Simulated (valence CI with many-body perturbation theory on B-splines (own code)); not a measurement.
## Mc LXXXIII: one-electron terms

Calculated by valence CI with perturbative core correlation (CI+MBPT): five valence electrons over a frozen Dirac-Fock core [Ar] 3d10, a basis of 11 s, 11 p, 10 d, 8 f, 5 g, 2 h functions for each j, with the one-electron correlation potential Σ1, the two-electron term Σ2, the three-electron term Σ3, Breit, model QED; selected CI, second order for the rest, scaled by the run's own slope (own B-spline code, finite nucleus).

No measured spectrum was set against this ion. As an estimate, large intervals hold to a few tenths of a per cent, small ones and those within an open d or f shell to about a per cent. Among the levels kept, up to 2300 cm⁻¹ of a level comes from second order outside the variational space, and about a tenth of that is noise between levels of different J, which matters for small intervals. The start configuration was taken from a lighter ion of the sequence.

These are the spectroscopic orbitals of the CI (the correlating ones are not listed), shaped by the core and the other valence electrons. h is the expectation value of the core's Dirac-Fock operator, without the valence repulsion; Σ1 is computed up to l = 3 at one energy for each symmetry, that of its lowest orbital but kept below the first core excitation, so for empty shells it is not the orbital's own correlation shift; Breit and QED include the response of the core.

```csv
Orbital,h (hartree),Σ1 (cm⁻¹),Breit (cm⁻¹),QED (cm⁻¹),⟨r⟩ (bohr)
4s1/2,-326.37,-20500,105199,71542,0.2017
5s1/2,-195.3,-7323,46270,32959,0.3394
6s1/2,-129.82,-3545,23916,17626,0.5140
7s1/2,-92.475,-2017,14162,10540,0.7243
8s1/2,-69.189,-1265,9081,6798,0.9707
9s1/2,-53.701,-848,6171,4637,1.253
4p1/2,-318.53,-23427,163980,19079,0.1957
5p1/2,-191.45,-8425,73173,8776,0.3357
6p1/2,-127.68,-4124,37477,4732,0.5120
7p1/2,-91.172,-2361,22338,2842,0.7242
8p1/2,-68.338,-1486,14384,1838,0.9725
9p1/2,-53.116,-999,9805,1257,1.257
4p3/2,-275.82,-15136,63933,18300,0.2288
5p3/2,-171.09,-6258,30178,8854,0.3779
6p3/2,-116.42,-3257,19943,4935,0.5633
7p3/2,-84.303,-1929,12180,3029,0.7847
8p3/2,-63.844,-1242,7981,1991,1.042
9p3/2,-50.016,-848,5513,1378,1.336
4d3/2,-264.73,-19283,61776,-811,0.2154
5d3/2,-165.68,-7670,29533,-209,0.3680
6d3/2,-113.39,-3953,16460,-67.0,0.5564
7d3/2,-82.44,-2331,10096,-23.5,0.7809
8d3/2,-62.617,-1498,6636,-8.1,1.042
4d5/2,-257.26,-16616,40392,2020,0.2232
5d5/2,-161.97,-6563,18538,1141,0.3775
6d5/2,-111.29,-3381,10472,687,0.5679
7d5/2,-81.131,-1996,6359,440,0.7943
8d5/2,-61.749,-1284,4155,298,1.057
4f5/2,-246.24,-17782,30898,-2174,0.1966
5f5/2,-156.97,-5862,13073,-1028,0.3550
6f5/2,-108.55,-2951,6816,-572,0.5484
7f5/2,-79.461,-1743,4068,-352,0.7778
4f7/2,-243.77,-15711,15688,-523,0.2001
5f7/2,-155.64,-5236,6726,-199,0.3591
6f7/2,-107.76,-2668,3644,-99,0.5533
7f7/2,-78.963,-1589,2205,-57.0,0.7834
5g7/2,-152.84,,1933,-325,0.3211
6g7/2,-106.2,,1524,-214,0.5168
7g7/2,-78.005,,1035,-143,0.7487
5g9/2,-152.21,,510,69.6,0.3233
6g9/2,-105.84,,403,18.4,0.5193
7g9/2,-77.771,,262,4.9,0.7515
6h9/2,-105.48,,,,0.4644
6h11/2,-105.24,,,,0.4661
```

Among the shells of the start configuration 4s2 4p3, Σ1 is largest in size for 4p1/2, where it is 0.034 % of h.

Lowest root of each symmetry, sizes in configuration state functions:

| J | Parity | Roots | Reference | Variational | Second order | Change by selected CI (cm⁻¹) | Change by second order (cm⁻¹) |
| --- | --- | --- | --- | --- | --- | --- | --- |
| 1/2 | even | 16 | 57 | 32000 | 1254228 | -24611 | -622 |
| 3/2 | even | 25 | 94 | 31997 | 2027821 | -29066 | -903 |
| 5/2 | even | 25 | 105 | 31996 | 2624437 | -30209 | -1094 |
| 7/2 | even | 20 | 88 | 31998 | 2613197 | -23336 | -1832 |
| 9/2 | even | 14 | 62 | 31989 | 2463843 | -22927 | -1572 |
| 11/2 | even | 6 | 30 | 31994 | 2393148 | -31153 | -913 |
| 13/2 | even | 2 | 10 | 31991 | 1790830 | -38198 | -315 |
| 1/2 | odd | 11 | 86 | 31982 | 1088566 | -19174 | -487 |
| 3/2 | odd | 18 | 145 | 31998 | 1839939 | -20583 | -561 |
| 5/2 | odd | 19 | 163 | 31996 | 2217844 | -32698 | -959 |
| 7/2 | odd | 16 | 152 | 32000 | 2271857 | -33108 | -908 |
| 9/2 | odd | 10 | 116 | 32000 | 2228173 | -24586 | -1328 |
| 11/2 | odd | 3 | 74 | 31998 | 1825081 | -27326 | -549 |
| 13/2 | odd | 1 | 36 | 31973 | 1129556 | -30689 | -87 |

The calculation behind this needed 4.6 min of wall time on one thread of Arm Neoverse V1. The host was shared with other jobs.
